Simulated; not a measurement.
No3.5+, configuration [Hg] 5f13 6p(up 3, down 2.5) (fractional occupations, a model configuration). Method: scalar-relativistic Kohn-Sham, r2SCAN, spin-polarised, spherical densities, finite nucleus; open shells are filled with parallel spins first (spin-orbit coupling, left out, can overturn this in heavy ions); meta-GGA in the generalised Kohn-Sham scheme; Fermi nuclear charge, rms radius 5.9 fm (estimated from 0.836 A^(1/3) + 0.57 fm); computed with a radial shooting solver on a logarithmic mesh with Libxc functionals.

Normalised radial functions P(r) = r R(r), r in bohr:

```
   r/bohr * 5f up (the largest magnitude, 1.07, reaches the edge; | marks zero)
 0.001581                             *
 0.002109                             *
 0.002813                             *
 0.003782                             *
 0.005044                             *
 0.006727                             *
 0.009045                             *
  0.01206                             *
  0.01622                             *
  0.02163                             *
  0.02885                             *
  0.03879                             |*
  0.05174                             | *
  0.06901                             |  *
  0.09278                             |     *
   0.1237                             |         *
   0.1664                             |             *
   0.2219                             |             *
    0.296                             |       *
   0.3979                        *    |
   0.5307          *                  |
   0.7135  *                          |
   0.9516   *                         |
    1.269          *                  |
    1.706                  *          |
    2.276                        *    |
    3.036                           * |
    4.081                             *
```

5f up: eigenvalue -44.672 eV, 1 radial node at r = 0.356 bohr, <r> = 0.994 bohr, 90 % of the charge inside 1.57 bohr.

Cost: the run behind this took 0.43 s of wall time on one thread of Arm Neoverse N1. The host was shared with other jobs, which can slow a run.
